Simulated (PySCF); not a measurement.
A GIAO shielding run with PySCF 2.14 (density fitting, non-relativistic, gas phase) on `CC(=O)[NH][GaH2-][AsH3+]`, C$_{2}$H$_{9}$AsGaNO:

```
$ OMP_NUM_THREADS=1 python probes_run.py task.json out

{"job": {"kind": "nmr", "xc": "WP04", "basis": "pcSseg-1", "pop": false}, "charge": 0, "multiplicity": 1}
C     -2.535401     0.437624     0.356295
C     -1.057278     0.259068     0.081479
O     -0.298233     1.229912     0.169933
N     -0.635246    -0.977062    -0.227277
Ga     1.195692    -1.460461    -0.618928
As     2.244609     0.743423     0.096614
H     -3.150829    -0.057779    -0.409253
H     -2.769905     1.507935     0.383947
H     -2.788617    -0.005479     1.332280
H     -1.363624    -1.682555    -0.242418
H      1.534226    -1.490296    -2.154671
H      1.762427    -2.519206     0.396518
H      2.014641     1.307378     1.467982
H      3.771860     0.736084     0.128927
H      2.060592     1.954039    -0.768483
```

Hardware: 1 thread of an Intel Xeon, shared host.

(1) How large is the calculation?

(2) How long does it take, and how much memory does it need?

(3) And these other runs on the same molecule and hardware: GIAO shielding at PBE0/pcSseg-1; spin–spin coupling at B3LYP/pcJ-1 (pcSseg-1 on As, pcSseg-1 on Ga)?

Answers

(1) 100 electrons, 195 basis functions and 1160 auxiliary functions.

(2) 37 s of wall time, with 13 SCF cycles and 4 response iterations; peak memory 1.1 GiB. Times on a shared host scatter by some tens of per cent.

(3) PBE0/pcSseg-1: 195 functions, 60 s; B3LYP/pcJ-1 (pcSseg-1 on As, pcSseg-1 on Ga): 280 functions, 110 s.
